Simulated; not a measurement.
## Molecular dynamics of C3H12BN

The input (input.yaml):

```yaml
crystal:
  periodic: [false, false, false]
  atoms:
    - { symbol: B, position_ang: [-0.794616, -0.453855, 0.693637] }
    - { symbol: "N", position_ang: [-0.03114, 0.355853, -0.423376] }
    - { symbol: C, position_ang: [-0.203949, -0.076697, -1.803892] }
    - { symbol: C, position_ang: [0.078623, 1.798848, -0.255177] }
    - { symbol: H, position_ang: [-1.463225, -1.343984, 0.280058] }
    - { symbol: H, position_ang: [-1.221335, 0.215037, 1.57729] }
    - { symbol: H, position_ang: [0.65387, -0.451007, 0.427128] }
    - { symbol: C, position_ang: [0.718554, -1.319046, 1.463937] }
    - { symbol: H, position_ang: [-0.129828, -1.157323, -1.861533] }
    - { symbol: H, position_ang: [-1.178823, 0.215854, -2.198791] }
    - { symbol: H, position_ang: [0.566917, 0.356284, -2.43736] }
    - { symbol: H, position_ang: [0.856464, 2.199036, -0.901698] }
    - { symbol: H, position_ang: [-0.859356, 2.30518, -0.491936] }
    - { symbol: H, position_ang: [0.332911, 2.028783, 0.773717] }
    - { symbol: H, position_ang: [0.018176, -1.789767, 2.146828] }
    - { symbol: H, position_ang: [1.230811, -2.121246, 0.937401] }
    - { symbol: H, position_ang: [1.426048, -0.761848, 2.073864] }
basis:
  gaussian: { orbitals: "6-31G" }
hamiltonian:
  xc: { name: BHLYP }
md:
  timestep: 0.5
  n_steps: 200
  ensemble: nve
  temperature: 300.0
  initial_velocities: maxwell_boltzmann
  seed: 6433
```

Launched with:

```bash
$ dft run input.yaml --threads 1 --pin off --max-ram 2048MiB --backend cpu --events-out ev --progress --plain --runs-dir out
```

It starts at the highest image of a converged band. Of that band: The profile has 2 maxima (images 3, 5) with wells between them (image 4): this band takes more than one step, which may be the mechanism or a detour left from its start path. Neighbouring images differ by up to 2.4 eV, so the band resolves the path poorly. A vibrational analysis at the climbing image gives one clearly imaginary mode, 1671i cm⁻¹: a first-order saddle point.

Output, in part (one step line in 7, the closing report, with atoms numbered from 0):

```
md step     0: t =     0.00 fs  T =   300.0 K  F+E_penalty+E_count = -5465.89374185 eV  E_kin = 0.581670 eV  conserved = -5465.31207186 eV  (24 SCF iters)
md step     7: t =     3.50 fs  T =   160.4 K  F+E_penalty+E_count = -5465.62054673 eV  E_kin = 0.311051 eV  conserved = -5465.30949600 eV  (24 SCF iters)
md step    14: t =     7.00 fs  T =   143.6 K  F+E_penalty+E_count = -5465.58787536 eV  E_kin = 0.278464 eV  conserved = -5465.30941118 eV  (24 SCF iters)
md step    21: t =    10.50 fs  T =   476.3 K  F+E_penalty+E_count = -5466.23458390 eV  E_kin = 0.923534 eV  conserved = -5465.31105029 eV  (24 SCF iters)
md step    28: t =    14.00 fs  T =   814.5 K  F+E_penalty+E_count = -5466.88972047 eV  E_kin = 1.579282 eV  conserved = -5465.31043845 eV  (23 SCF iters)
md step    35: t =    17.50 fs  T =   698.8 K  F+E_penalty+E_count = -5466.66485686 eV  E_kin = 1.354869 eV  conserved = -5465.30998791 eV  (24 SCF iters)
md step    42: t =    21.00 fs  T =   756.8 K  F+E_penalty+E_count = -5466.78199402 eV  E_kin = 1.467371 eV  conserved = -5465.31462343 eV  (24 SCF iters)
md step    49: t =    24.50 fs  T =   584.2 K  F+E_penalty+E_count = -5466.44441125 eV  E_kin = 1.132661 eV  conserved = -5465.31175063 eV  (24 SCF iters)
md step    56: t =    28.00 fs  T =   517.9 K  F+E_penalty+E_count = -5466.31317883 eV  E_kin = 1.004177 eV  conserved = -5465.30900182 eV  (24 SCF iters)
md step    63: t =    31.50 fs  T =   894.1 K  F+E_penalty+E_count = -5467.05117845 eV  E_kin = 1.733544 eV  conserved = -5465.31763440 eV  (24 SCF iters)
md step    70: t =    35.00 fs  T =   769.3 K  F+E_penalty+E_count = -5466.81274953 eV  E_kin = 1.491634 eV  conserved = -5465.32111542 eV  (24 SCF iters)
md step    77: t =    38.50 fs  T =   522.7 K  F+E_penalty+E_count = -5466.32161882 eV  E_kin = 1.013555 eV  conserved = -5465.30806350 eV  (24 SCF iters)
md step    84: t =    42.00 fs  T =   774.8 K  F+E_penalty+E_count = -5466.82634624 eV  E_kin = 1.502285 eV  conserved = -5465.32406164 eV  (23 SCF iters)
md step    91: t =    45.50 fs  T =   791.8 K  F+E_penalty+E_count = -5466.85396947 eV  E_kin = 1.535190 eV  conserved = -5465.31877980 eV  (23 SCF iters)
md step    98: t =    49.00 fs  T =   618.6 K  F+E_penalty+E_count = -5466.50795780 eV  E_kin = 1.199309 eV  conserved = -5465.30864894 eV  (24 SCF iters)
md step   105: t =    52.50 fs  T =   868.1 K  F+E_penalty+E_count = -5466.99577036 eV  E_kin = 1.683225 eV  conserved = -5465.31254580 eV  (24 SCF iters)
md step   112: t =    56.00 fs  T =   893.1 K  F+E_penalty+E_count = -5467.04435236 eV  E_kin = 1.731586 eV  conserved = -5465.31276624 eV  (24 SCF iters)
md step   119: t =    59.50 fs  T =   786.9 K  F+E_penalty+E_count = -5466.83673236 eV  E_kin = 1.525802 eV  conserved = -5465.31093021 eV  (24 SCF iters)
md step   126: t =    63.00 fs  T =   621.6 K  F+E_penalty+E_count = -5466.50672994 eV  E_kin = 1.205167 eV  conserved = -5465.30156287 eV  (24 SCF iters)
md step   133: t =    66.50 fs  T =   523.1 K  F+E_penalty+E_count = -5466.32376246 eV  E_kin = 1.014298 eV  conserved = -5465.30946444 eV  (24 SCF iters)
md step   140: t =    70.00 fs  T =   676.5 K  F+E_penalty+E_count = -5466.62481886 eV  E_kin = 1.311636 eV  conserved = -5465.31318259 eV  (24 SCF iters)
md step   147: t =    73.50 fs  T =   717.9 K  F+E_penalty+E_count = -5466.70341860 eV  E_kin = 1.391941 eV  conserved = -5465.31147775 eV  (24 SCF iters)
md step   154: t =    77.00 fs  T =   485.8 K  F+E_penalty+E_count = -5466.24996755 eV  E_kin = 0.941900 eV  conserved = -5465.30806771 eV  (24 SCF iters)
md step   161: t =    80.50 fs  T =   635.9 K  F+E_penalty+E_count = -5466.55235910 eV  E_kin = 1.232934 eV  conserved = -5465.31942479 eV  (24 SCF iters)
md step   168: t =    84.00 fs  T =   736.5 K  F+E_penalty+E_count = -5466.75231111 eV  E_kin = 1.428036 eV  conserved = -5465.32427550 eV  (23 SCF iters)
md step   175: t =    87.50 fs  T =   592.5 K  F+E_penalty+E_count = -5466.45684188 eV  E_kin = 1.148806 eV  conserved = -5465.30803601 eV  (24 SCF iters)
md step   182: t =    91.00 fs  T =   895.3 K  F+E_penalty+E_count = -5467.06025411 eV  E_kin = 1.735921 eV  conserved = -5465.32433269 eV  (24 SCF iters)
md step   189: t =    94.50 fs  T =   812.1 K  F+E_penalty+E_count = -5466.89361152 eV  E_kin = 1.574510 eV  conserved = -5465.31910148 eV  (23 SCF iters)
md step   196: t =    98.00 fs  T =   418.5 K  F+E_penalty+E_count = -5466.11953391 eV  E_kin = 0.811526 eV  conserved = -5465.30800814 eV  (24 SCF iters)
md step   200: t =   100.00 fs  T =   683.8 K  F+E_penalty+E_count = -5466.64705515 eV  E_kin = 1.325886 eV  conserved = -5465.32116874 eV  (25 SCF iters)
Total energy: -5466.64721081 eV, -200.8955795706 hartree
Atom 0 at    -0.506247    -0.845782     0.707559 Å, force    -2.455110    -0.099458    -1.196543 eV/Å
Atom 1 at     0.294832     0.406940    -0.663481 Å, force    -0.000110    -0.384836    -0.178891 eV/Å
Atom 2 at    -0.465277     0.092651    -1.944693 Å, force     0.284594    -0.202756     1.619874 eV/Å
Atom 3 at     0.109343     1.822821    -0.221968 Å, force     0.930426    -0.899444     1.649937 eV/Å
Atom 4 at    -0.719320    -1.736354    -0.085492 Å, force    -0.331824     0.443038    -0.091049 eV/Å
Atom 5 at    -1.368093    -0.039247     0.961848 Å, force    -0.226954    -0.272049    -0.232505 eV/Å
Atom 6 at     1.270286     0.134805    -0.717988 Å, force    -0.135757     0.235825    -0.228072 eV/Å
Atom 7 at     0.361255    -1.287109     1.894944 Å, force     3.235410    -1.303622    -1.686278 eV/Å
Atom 8 at    -0.116389    -0.841598    -2.359942 Å, force     0.210153    -0.094579     0.080822 eV/Å
Atom 9 at    -1.495655    -0.097641    -1.597553 Å, force     0.443764     0.613094    -0.739775 eV/Å
Atom 10 at    -0.312563     0.882683    -2.677911 Å, force    -0.475872    -0.002449     0.168539 eV/Å
Atom 11 at     0.505852     2.604287    -0.887696 Å, force    -0.792721    -0.542685    -0.192634 eV/Å
Atom 12 at    -0.938511     1.847577     0.080883 Å, force     0.221377     0.822202    -0.554694 eV/Å
Atom 13 at     0.686830     1.953707     0.724845 Å, force    -0.486525    -0.215279    -0.694565 eV/Å
Atom 14 at     0.110785    -1.683947     2.864664 Å, force    -0.827235     0.902471     0.227651 eV/Å
Atom 15 at     1.012548    -2.130037     1.489388 Å, force    -0.368091     1.034848     0.543687 eV/Å
Atom 16 at     0.979991    -0.390121     1.863383 Å, force     0.774474    -0.034322     1.504496 eV/Å
Dipole moment:     0.402664     0.528180    -0.565662 e Å
```

The run went to its last step. The conserved energy stayed within 0.88 meV per atom of its start (net change -0.54 meV per atom), so the integration is sound. The system heated up, since it started high on the potential surface and ran downhill. A run of 0.1 ps of so small a system gives no equilibrium averages. The orbitals stay closed-shell, which can raise the energy where a bond breaks towards radicals; this wasn't checked here. Limits of this set-up: no polarisation functions.

The step under study would form B1–C8, N2–H7 and break B1–N2, H7–C8. These pairs go: B1–C8 1.91 → 1.54 Å, N2–H7 1.36 → 1.01 Å, B1–N2 1.58 → 2.02 Å, H7–C8 1.35 → 3.11 Å. In the last frame they stand as after the step (other bonds may differ from the relaxed reactants and products). These pairs come and go: their bonding changes 6 times, last at 89 of 100 fs, so the outcome isn't settled. It ends as C2H7N + CH5B. Pairs count as bonded within 1.25 times the sum of covalent radii (0.12 Å more for H–H).

Last frame:

```xyz
17
Properties=species:S:1:pos:R:3
B -0.506 -0.846 0.708
N 0.295 0.407 -0.663
C -0.465 0.093 -1.945
C 0.109 1.823 -0.222
H -0.719 -1.736 -0.086
H -1.368 -0.039 0.962
H 1.270 0.135 -0.718
C 0.361 -1.287 1.895
H -0.116 -0.842 -2.360
H -1.496 -0.098 -1.598
H -0.313 0.883 -2.678
H 0.506 2.604 -0.888
H -0.939 1.848 0.081
H 0.687 1.954 0.725
H 0.111 -1.684 2.865
H 1.012 -2.130 1.489
H 0.980 -0.390 1.863
```

The run took 9.6 min on 1 thread of Intel(R) Xeon(R) 6975P-C (Granite Rapids), on a shared host, peak memory 0.18 GiB.
